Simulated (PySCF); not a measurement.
One molecule, a ladder of functionals, a line

Molecule: SMILES [GeH3][Ge]([CH3])([F])[F], CH$_{6}$F$_{2}$Ge$_{2}$.

Bonds (- single, = double, # triple, : aromatic): C1-Ge2 1.930 Å, Ge2-F3 1.743 Å, Ge2-F4 1.743 Å, Ge2-Ge5 2.417 Å. C1 carries H6, H7, H8; Ge5 carries H9, H10, H11.

GIAO shieldings (ppm, equivalent atoms averaged) in PySCF on the PBE0-D3(BJ)/def2-SVP geometry, basis pcSseg-1, gas phase, non-relativistic:

```csv
functional,exact exchange (%),σ(C1),σ(Ge2),σ(Ge5),σ(F3/F4)
BLYP,0,166.3,1085.0,1594.6,289.5
BP86,0,170.6,1091.1,1610.3,291.0
PBE,0,171.6,1101.7,1620.4,290.7
B3LYP,20,171.8,1144.4,1635.9,315.1
mPW1PW91,25,176.6,1171.1,1658.2,323.2
BHandHLYP,50,178.8,1237.5,1698.2,345.6
HF,100,188.9,1391.0,1796.6,384.5
```

Q: Fit each shielding as a line in the percentage of exact exchange.

A: σ(C1) = 169.5 + 0.19 x (rms 1.8 ppm); σ(Ge2) = 1091.6 + 2.98 x (rms 5.7 ppm); σ(Ge5) = 1606.8 + 1.88 x (rms 8.0 ppm); σ(F3/F4) = 293.4 + 0.95 x (rms 4.0 ppm). The functionals also differ in their semilocal parts, which the line can't hold; Hartree–Fock has no correlation at all.

Q: What does the line predict for PBE0 (25 %), and what does the run give?

A: σ(C1): 174.2 predicted, 177.8 computed; σ(Ge2): 1166.1 predicted, 1176.9 computed; σ(Ge5): 1653.8 predicted, 1669.5 computed; σ(F3/F4): 317.1 predicted, 322.3 computed ppm.

Cost: 8 timed runs behind this (inputs of 11 atoms) needed 17 to 25 s of wall time each (median 22 s), on one thread of Arm Neoverse V2. Among them: HF/pcSseg-1 NMR shielding, 17 s; mPW1PW91/pcSseg-1 NMR shielding, 21 s; PBE/pcSseg-1 NMR shielding, 24 s; BP86/pcSseg-1 NMR shielding, 25 s. The times give a sense of scale, and aren't a controlled comparison. The hosts were shared with other jobs.
